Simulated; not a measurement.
Results of a calculation; reference values are marked as such.
La7+, 50 electrons, occupied as [Ar] 3d10 4s2 4p5 4d10 5s2 5p3 (not the ground configuration).

Code: a radial shooting solver on a logarithmic mesh with Libxc functionals. Model: scalar-relativistic Kohn-Sham, PBEsol, spin-polarised, spherical densities, finite nucleus; open shells are filled with parallel spins first (spin-orbit coupling, left out, can overturn this in heavy ions); Fermi nuclear charge, rms radius 4.855 fm.

Energy parts (hartree):
part                       energy
total                  -8471.0655
kinetic                 8959.9917
electron-nucleus      -20324.7576
Hartree                 3089.9969
exchange-correlation    -196.2964

Orbitals (lengths in bohr, moments of r in powers of bohr; <r^-3> diverges for s and p1/2):
orbital  occ.  eigenvalue (hartree)      <r^4>  <r^-3>      <r^2>      <r>
1s up       1             -1427.237  1.920e-06       -  0.0008543  0.02508
1s down     1             -1427.210  1.920e-06       -  0.0008543  0.02508
2s up       1             -230.4146  0.0003188       -    0.01363   0.1075
2s down     1             -230.3994  0.0003188       -    0.01363   0.1075
2p up       3             -206.9668  0.0002326    7485    0.01084  0.09425
2p down     3             -206.9435  0.0002326    7485    0.01084  0.09425
3s up       1             -52.21156    0.01307       -    0.09293   0.2852
3s down     1             -52.18852    0.01306       -    0.09290   0.2852
3p up       3             -44.72077    0.01365    1487    0.09291   0.2831
3p down     3             -44.69484    0.01363    1486    0.09287   0.2831
3d up       5             -33.94757    0.01141   204.1    0.07959   0.2598
3d down     5             -33.92230    0.01139   204.2    0.07954   0.2597
4s up       1             -13.36983     0.3260       -     0.4747   0.6489
4s down     1             -13.29817     0.3257       -     0.4747   0.6491
4p up       3             -10.90698     0.4211   326.5     0.5328   0.6851
4p down     2             -10.83606     0.4195   326.1     0.5324   0.6850
4d up       5              -7.33205     0.6662   37.49     0.6473   0.7487
4d down     5              -7.26017     0.6565   37.56     0.6440   0.7471
5s up       1              -4.46391      6.889       -      2.228    1.415
5s down     1              -4.32120      6.914       -      2.224    1.412
5p up       3              -3.72885      9.994   68.59      2.673    1.548
5p down     0              -3.58268      10.26   68.99      2.697    1.553

The highest occupied level is 5p up at -101.47 eV. Summed over all electrons, <r^2> = 24.17 bohr^2, which gives a Langevin (diamagnetic) susceptibility term of -19.1 x 10^-6 cm^3/mol. The spin density at the nucleus is -4.912 e/bohr^3 (1s -3.541, 2s 0.753, 3s 0.664, 4s 1.263, 5s -4.052).

Run time: the calculation behind this took 0.23 s on one thread (processor not recorded).
